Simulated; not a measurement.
The same substitution along the group N, As, Sb.

Computed with an electronic-structure code on PBE0-D4/def2-TZVP structures; ΔE is electronic, products minus reactants. CBS: MP2 limit from def2 TZ/QZ plus the TZ coupled-cluster correction, frozen cores. This one scheme is used for every species. Functionals use def2-TZVPP. B3LYP here is the variant with VWN-RPA as its local correlation; programs differ in this. Elements past krypton have def2 core potentials. For As, Sb, Se, Ti outer-core shells are correlated without core-valence functions, which leaves a few kJ/mol of doubt a bond. Scalar relativity is left out up to krypton. Each species was taken in one conformer, which may not be the lowest.

```tsv
reaction	CCSD(T)/CBS(def2) (kJ/mol)
`CN[SiH3]` + `[OH][Ti]([F])([Cl])[SeH]` → `C[Se][Ti]([OH])([F])[Cl]` + `N[SiH3]`	-40
`C[AsH][SiH3]` + `[OH][Ti]([F])([Cl])[SeH]` → `C[Se][Ti]([OH])([F])[Cl]` + `[SiH3][AsH2]`	9
`[CH3][SbH][SiH3]` + `[OH][Ti]([F])([Cl])[SeH]` → `C[Se][Ti]([OH])([F])[Cl]` + `[SiH3][SbH2]`	?
```

(1) Fill in the missing values. (An estimate is asked.)

Largest T1 diagnostic: 0.023, for `[OH][Ti]([F])([Cl])[SeH]`.

## Answers

(1) Computed: `[CH3][SbH][SiH3]` + `[OH][Ti]([F])([Cl])[SeH]` → `C[Se][Ti]([OH])([F])[Cl]` + `[SiH3][SbH2]`: +20.1 kJ/mol.

Wall-clock times of runs on species here: PBE0-D4/def2-TZVP vibrational analysis (6 runs), 15 s to 2.8 min each. They ran on 2 to 4 threads of Arm Neoverse V1 or Arm Neoverse V2 (where recorded). Some shared hosts; development build.
